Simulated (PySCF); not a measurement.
Isomers of C5H12Si3, one GFN2-xTB conformer each. Single-point energies are computed at PBE0/pcSseg-1 (PySCF, gas phase, no added dispersion term), electronic only.

```json
{"SMILES": "CC#C[Si@H]1[SiH2][C@H](C)[SiH2]1", "GFN2-xTB relative energy (kJ/mol)": "0.0"}
{"SMILES": "C#C[SiH2][Si@@H]1C[SiH2][C@H]1C", "GFN2-xTB relative energy (kJ/mol)": "27.9"}
{"SMILES": "C#C[Si@@H]([SiH2]C)[SiH]1CC1", "GFN2-xTB relative energy (kJ/mol)": "112.5"}
```

Conformers: `[CH:1]#[C:2][SiH2:3][Si@@H:4]1[CH2:5][SiH2:6][C@H:7]1[CH3:8]` with C2–Si3–Si4–C5 57°; `[CH:1]#[C:2][Si@@H:3]([SiH2:4][CH3:5])[SiH:6]1[CH2:7][CH2:8]1` with C2–Si3–Si4–C5 51°, C2–Si3–Si6–C7 -170°.

Q: What does PBE0/pcSseg-1 give for the same structures?

A: 
```
                          SMILES  PBE0/pcSseg-1 E (Eh)  PBE0/pcSseg-1 (kJ/mol)  GFN2-xTB (kJ/mol)  point group
CC#C[Si@H]1[SiH2][C@H](C)[SiH2]1           -1065.50346                     0.0                0.0            –
 C#C[SiH2][Si@@H]1C[SiH2][C@H]1C           -1065.49972                     9.8               27.9           C1
    C#C[Si@@H]([SiH2]C)[SiH]1CC1           -1065.47757                    68.0              112.5           C1
```

Both levels put the same isomer lowest; measured from each level's own lowest isomer, the values differ by up to 44.5 kJ/mol (C#C[Si@@H]([SiH2]C)[SiH]1CC1: 112.5 against 68.0). As drawn, the lowest has a four-membered ring, which the highest lacks; the highest has a three-membered ring, which the lowest lacks. Neighbours about 10 kJ/mol apart or less (CC#C[Si@H]1[SiH2][C@H](C)[SiH2]1 and C#C[SiH2][Si@@H]1C[SiH2][C@H]1C) can change places with a better method, another conformer or zero-point energy.

Q: Which frontier levels, dipoles and rotational constants go with these structures?

A: 
```csv
SMILES,"HOMO (eV, PBE0/pcSseg-1)",LUMO (eV),dipole (D),"A, B, C (MHz)"
CC#C[Si@H]1[SiH2][C@H](C)[SiH2]1,-7.01,-0.85,1.31,"2299, 565.8, 512.2"
C#C[SiH2][Si@@H]1C[SiH2][C@H]1C,-7.38,-0.62,0.49,"1658, 709.2, 663.3"
C#C[Si@@H]([SiH2]C)[SiH]1CC1,-6.84,-0.73,0.88,"1279, 844.4, 620.5"
```

Q: As an exercise, what shares would exp(−E/RT) give at 298.15 K from these electronic energies alone (no entropy, no degeneracies)?

A: RT = 2.479 kJ/mol: CC#C[Si@H]1[SiH2][C@H](C)[SiH2]1 98.1 %, C#C[SiH2][Si@@H]1C[SiH2][C@H]1C 1.9 %, C#C[Si@@H]([SiH2]C)[SiH]1CC1 under 0.1 %.

Cost: 3 timed runs behind this (PBE0/pcSseg-1 NMR shielding; inputs of 20 atoms) needed 74 to 83 s of wall time each, on one thread of Arm Neoverse N1. The hosts were shared with other jobs.
